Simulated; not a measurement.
The rutherfordium ion Rf6+, 98 electrons, occupied as [Rn] 5f12 (the NIST ground configuration). All-electron calculation, scalar-relativistic Kohn-Sham, PBE, spin-polarised, spherical densities, finite nucleus; open shells are filled with parallel spins first (spin-orbit coupling, left out, can overturn this in heavy ions); Fermi nuclear charge, rms radius 5.95 fm (estimated from 0.836 A^(1/3) + 0.57 fm). Program: a radial shooting solver on a logarithmic mesh with Libxc functionals.

Unscreened Slater integrals over Kohn-Sham orbitals (hartree). They are taken over the spin-up orbitals.

\begin{tabular}{lr}
integral & value \\ \hline
F0(5f,5f) & 1.0244 \\
F2(5f,5f) & 0.51917 \\
F4(5f,5f) & 0.34362 \\
F6(5f,5f) & 0.25417 \\
F0(5f,6p) & 0.76863 \\
F2(5f,6p) & 0.32605 \\
G2(5f,6p) & 0.17950 \\
G4(5f,6p) & 0.13921 \\
F0(5f,6s) & 0.88600 \\
G3(5f,6s) & 0.25263 \\
F0(6p,6p) & 0.66670 \\
F2(6p,6p) & 0.36823 \\
F0(6p,6s) & 0.72482 \\
G1(6p,6s) & 0.44367 \\
F0(6s,6s) & 0.81167 \\
\end{tabular}

Derived for the open shells (J is the average intra-shell exchange parameter used in DFT+U). 5f: F4/F2 = 0.662, F6/F2 = 0.490, J = (286 F2 + 195 F4 + 250 F6)/6435 = 0.04336 hartree.

Run time: the calculation behind this took 0.32 s (wall time) on one thread (processor not recorded).
